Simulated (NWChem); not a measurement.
```csv
,SMILES,formula,geometry optimised at
A,FC(F)[SiH3],CH4F2Si,PBE0/def2-SVP
B,Cl[SiH]1COC1,C2H5ClOSi,PBE0/def2-SVP
C,O[SiH3],SiH4O,PBE0/def2-SVP
D,[CH3][Sn][Br],"CH3BrSn, singlet",PBE0/def2-SVP
```

Task: Rank by dipole moment, lowest first, as NWChem gives it at M06/def2-SVP; def2 core potentials past Kr. Flexible species stand in one conformer each, which need not be the lowest.

Result: B (0.55 D), C (1.41 D), A (1.86 D), D (2.99 D)
